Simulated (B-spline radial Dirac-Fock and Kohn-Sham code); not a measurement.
## Core and valence levels of Cf⁵⁺

System: Cf⁵⁺, configuration [Rn] 5f7, inside a Watson sphere of charge -5 and radius 2 Å (a model of the Madelung potential; inside it an electron's potential energy is raised by 36.0 eV); nuclear rms radius 5.8435 fm (A = 251).

These are calculated numbers from a radial atomic solver; the model is Dirac-Fock (average of configuration) total-energy differences with a finite nucleus, the Breit interaction including its frequency dependence, and self-energy and vacuum-polarisation corrections. Correlation energy is missing from these numbers. Energies are counted from the vacuum level.

All terms are in eV, carry their sign (relaxation lowers the binding energy) and add up to the binding energy; ⟨r⟩ is the mean radius of the orbital in the initial state.

```
subshell  −ε (Koopmans)  relaxation    Breit  self-energy  vacuum polarisation  binding energy  ⟨r⟩ (bohr)
      1s       136005.8     -109.82  -600.02      -443.73               122.09        134974.3       0.012
      2s        26257.5      -65.25   -77.04       -75.90                20.37         26059.7       0.051
   2p1/2        25353.2      -71.60  -127.69        -9.19                 3.03         25147.8       0.041
   2p3/2        20082.1      -64.11   -64.49        -7.07                -0.58         19945.9       0.052
      3s         6875.3      -36.88   -15.65       -17.84                 4.82          6809.7       0.133
   3p1/2         6462.3      -38.67   -26.31        -2.64                 0.80          6395.5       0.125
   3p3/2         5216.4      -34.54   -12.39        -1.93                -0.18          5167.4       0.145
   3d3/2         4576.2      -38.52   -11.32         1.07                -0.21          4527.2       0.125
   3d5/2         4334.8      -37.22    -7.50         0.47                -0.19          4290.4       0.130
      4s         1886.3      -17.18    -3.72        -4.86                 1.32          1861.9       0.289
   4p1/2         1695.2      -17.43    -6.38        -0.62                 0.21          1670.9       0.286
   4p3/2         1356.0      -15.28    -2.55        -0.44                -0.06          1337.7       0.323
   4d3/2         1054.2      -15.71    -1.98         0.33                -0.07          1036.8       0.317
   4d5/2          993.0      -15.10    -1.04         0.18                -0.06           977.0       0.328
   4f5/2          595.0      -16.23    -0.13         0.31                -0.05           578.9       0.313
   4f7/2          578.4      -15.90     0.30         0.25                -0.05           563.0       0.318
      5s          470.0       -6.66    -0.86        -1.26                 0.35           461.5       0.593
   5p1/2          389.7       -6.38    -1.46        -0.12                 0.05           381.8       0.612
   5p3/2          303.8       -5.25    -0.47        -0.08                -0.02           298.0       0.688
   5d3/2          182.9       -4.55    -0.26         0.10                -0.02           178.2       0.755
   5d5/2          169.7       -4.24    -0.06         0.07                -0.02           165.5       0.781
      5f          38.67       -2.44     0.13         0.06                -0.01           36.42       1.046
      6s          92.12       -1.12    -0.18        -0.28                 0.08           90.62       1.271
   6p1/2          64.17       -0.99    -0.27        -0.02                 0.01           62.90       1.374
   6p3/2          46.98       -0.64    -0.07        -0.01                -0.01           46.26       1.566
```

For the deepest level, K (1s), the Breit terms make up -0.445 % of the binding energy, QED -0.238 % and orbital relaxation -0.081 %.

Spin-orbit splittings: 2p 5201.9 eV, 3p 1228.2 eV, 3d 236.8 eV, 4p 333.2 eV, 4d 59.81 eV, 4f 15.86 eV, 5p 83.81 eV, 5d 12.76 eV.
